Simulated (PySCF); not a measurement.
**Checking a proposed structure**

A compound C5H11NSi3 gives the data below (simulated from a calculation) and was assigned the structure `C=CC[Si]1(C#N)[SiH2]C[SiH2]1`.

13C{1H} NMR (computed): δ 171.0 (C), 132.3 (CH), 121.4 (C), 23.1 (CH2), 15.8 (C).

1H NMR (500 MHz, computed): δ 5.93 (t, 1H), 4.88 (m, 2H), 4.21 (s, 6H), 3.11 (s, 2H).

Method: PBE0/pcSseg-1 with gauge-including orbitals, structure optimised with GFN2-xTB, in PySCF (one computed conformer, averaged over atoms made equivalent by symmetry, fast rotation or ring inversion, non-relativistic, in vacuum).

δ = σ(ref) − σ, references computed at the same level: 1H (σ = 31.72 ppm), 13C (σ = 186.93 ppm) vs TMS.

Question: Compare with the shifts computed for the proposed structure, pairing carbons in order of shift.

Answer: Numbering as in the mapped SMILES `[CH2:1]=[CH:2][CH2:3][Si:4]1([C:5]#[N:6])[SiH2:7][CH2:8][SiH2:9]1`. Hydrogens are named by the atom that carries them.

```tsv
atom	computed for proposal	given list	difference
C2	141.2	171.0	-29.8
C5	124.1	132.3	-8.2
C1	123.3	121.4	+1.9
C3	28.5	23.1	+5.4
C8	-10.1	15.8	-25.9
```

The rms difference is 18.2 ppm and the largest -29.8 ppm at C2 (alkene CH). The carbon types in order of shift don't match either: CH, C, CH2, CH2, CH2 for the proposal against C, CH, C, CH2, C in the data. The proposal doesn't fit.

Question: Which isomer fits?

Answer: SMILES N#CCC1=C[SiH2]C1([SiH3])[SiH3].

1. Carbon types of the structure: 3 × C, 1 × CH, 1 × CH2, leaving 8 H on heteroatoms.
2. δC 171.0: fully substituted alkene carbon.
3. δC 132.3: alkene CH; as expected for a trigonal carbon in a double bond.
4. δC 121.4: nitrile carbon; typical of a nitrile.
5. δH 5.93: hydrogen on an alkene CH; attached to an sp2 carbon and in the plane of the double bond.

The shifts were computed for this structure.

Shifts are as computed. Against solution values, carbons near 30 ppm lie about +3 ppm off and those near 130 ppm about +5 ppm. Of 1211 compounds with measured shifts, 218 miss one by over three times the rms of a fit or turn the order of signals round; such compounds aren't used in these exercises. No couplings were computed; multiplicities are counted from neighbouring protons, with m where these are inequivalent, close in shift, in a saturated or five-membered ring or joined by F or P, and br s for small geminal =CH2 splittings.

Cost: of two timed runs behind this (PBE0/pcSseg-1 NMR shielding; inputs of 20 atoms), the shorter needed 60 s of wall time and the longer 73 s, on one thread of Arm Neoverse V1 or Arm Neoverse V2. The hosts were shared, so the times are rough.
